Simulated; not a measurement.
Geometry (Å), basis cc-pV(Q+d)Z:
```xyz
3

Si     0.00108    -0.00268     0.49256
F      1.11249    -0.75428    -0.38966
F     -1.11417     0.75846    -0.37654
```

Output of a run of the program:

```
WARN dft: RAYON_NUM_THREADS=1 ignored (pool sized by the plan → 1); use --threads N
Functional definition: HF
integrals: 0.09 GiB planned
282 factors; integrals over basis functions are off by at most 1.4e0 eV
422 factors; integrals over basis functions are off by at most 7.1e-1 eV
mean field: 0.36 GiB planned
mean field evaluation 1: about -13274.9475 eV, gradient 2.4e1 eV
mean field evaluation 2: about -13276.7930 eV, gradient 1.6e1 eV
mean field evaluation 4: about -13277.6277 eV, gradient 1.2e0 eV
mean field evaluation 8: about -13277.6551 eV, gradient 2.8e-6 eV
mean field -13277.65510531 eV, -487.9448252023 hartree, gradient 2.8e-6 eV, S^2 2.002783; 0 other end points of the search recorded, 0 dependent functions left out
7 core orbitals not correlated
reference -13277.65510531 eV, -487.9448252023 hartree; 10, 8 occupied and 157, 159 virtual orbitals, 422 factors
second order -17.03577140 eV of doubles, -0.00000000 eV of singles
Total energy: -13294.69087671 eV, -488.5708782540 hartree
```

### Question
Write an input that produces this run.

### Answer
Several could match; the one computed here: 
```yaml
crystal:
  periodic: [false, false, false]
  atoms:
    - {symbol: Si, position_ang: [0.00107769, -0.00268426, 0.49256016]}
    - {symbol: F, position_ang: [1.11248875, -0.75428203, -0.38966015]}
    - {symbol: F, position_ang: [-1.11416515, 0.75845754, -0.37654454]}
basis:
  gaussian:
    orbitals: cc-pV_Q+d_Z.json
    fitting: {mean_field: def2-universal-jkfit, correlation: cc-pVQZ-RIFIT.json}
magnetization: {spin_polarized: true, initial_magnetization: 2}
correlation: {method: mp2, electrons: outside_noble_gas}
``` A basis named .json is the Basis Set Exchange file of that set.

Keys are those of the program.
